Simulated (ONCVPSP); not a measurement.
# Cutoff test, Ru (Z = 44), ONCV

- Element: ruthenium (Ru)
- Generator: ONCVPSP 4.0.1
- Type: optimised norm-conserving Vanderbilt (ONCV)
- Functional: PBEsol
- Relativity: scalar-relativistic
- Frozen core: [Ar] 3d10
- Valence charge: 16
- Reference configuration: 4s2 4p6 4d8
- Partial waves: 4s: rc 1.10 bohr, ncon 4, nbas 9, qcut 7.6 1/bohr, 2 projectors, debl 1.8 Ha; 4p: rc 1.55 bohr, ncon 4, nbas 7, qcut 9.4 1/bohr, 1 projector; 4d: rc 1.10 bohr, ncon 4, nbas 8, qcut 8 1/bohr, local
- Local potential: the d channel
- Core correction: polynomial model core, fcfact 0.45

In the s channel the program set the typed energies aside and used -2.702, 0.250 Ha.

**Question.** For each optimised wave give the share of its norm inside rc, the residual kinetic energy above qcut (Ha) and the cutoffs (Ha) for errors of 10, 1, 0.1 and 0.01 mHa per electron.

**Answer.**

| wave | norm inside rc | residual KE | 10 mHa | 1 mHa | 0.1 mHa | 0.01 mHa |
| --- | --- | --- | --- | --- | --- | --- |
| 4s | 0.632 | 1.5e-03 | 23.6 | 32.1 | 171.6 | 203.9 |
| s projector 2 | 0.071 | 5.7e-04 | 20.8 | 27.4 | 50.3 | 177.2 |
| 4p | 0.852 | 2.3e-07 | 11.4 | 25.5 | 32.5 | 37.2 |
| 4d | 0.217 | 4.5e-04 | 20.1 | 28.4 | 105.9 | 191.4 |

The occupied waves need 32 Ha and 172 Ha for 1 and 0.1 mHa. 1 of 4 tests not solved or not reliable.

The ONCVPSP run behind this took 4 s of wall time on one thread (processor not recorded).
